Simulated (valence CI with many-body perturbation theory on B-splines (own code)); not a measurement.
The numbers below are computed, except where a source is named.
Sensitivity of CI+MBPT for Tl

Method: relativistic CI+MBPT: three valence electrons over a frozen Dirac-Fock core [Xe] 4f14 5d10, a basis of 6 s, 6 p, 5 d, 3 f, 1 g functions for each j, with the one-electron correlation potential Σ1 (screened to all orders), the two-electron term Σ2, the three-electron term Σ3, Breit, model QED; selected single and double excitations, second order for the rest, scaled by the run's own slope (own B-spline code, finite nucleus).

Set against measurement, 9 paired levels are off by 420 cm⁻¹ on average, the worst by 829.

The reference run has the lowest level 6s²6p ²P°_1/2 and an ionisation energy of 6.05799 eV. Its largest variational space holds 2577 state functions.

Changed runs:
A. highest l in the core sums 6 → 5
B. QED terms on → off
C. shift of the energy in Σ1 (hartree) 0 → 0.05; logarithmic knot step 0.27 → 0.4
D. correlating orbitals by l 3 3 3 2 1 → 2 2 1 1 0; natural orbitals for correlation on → off (bad on purpose)

Excitation energies of the reference run in cm⁻¹, and shifts in cm⁻¹:

```csv
Level,Reference,A,B,C,D
6s²6p ²P°_3/2,7911,+10,-10,-14,-37
6s²7s ²S_1/2,26343,+46,-57,-54,-318
6s²7p ²P°_1/2,33851,+68,-39,-45,-532
6s²7p ²P°_3/2,34849,+67,-40,-46,-531
6s²6d ²D_3/2,35842,+71,-36,-47,-495
6s²6d ²D_5/2,35912,+71,-36,-47,-504
6s²8s ²S_1/2,37917,+66,-47,-53,-33
6s²8p ²P°_1/2,40607,+71,-42,-51,-214
6s²8p ²P°_3/2,40990,+71,-42,-51,
Ionisation energy (eV),6.05799,+0.00925,-0.00532,-0.00625,-0.08295
```

A blank means that the level has no clear partner in that run.

Cost: 5 timed runs behind this took 64 to 96 s of wall time each (median 84 s), on one thread of Arm Neoverse V1. The hosts were shared with other jobs.
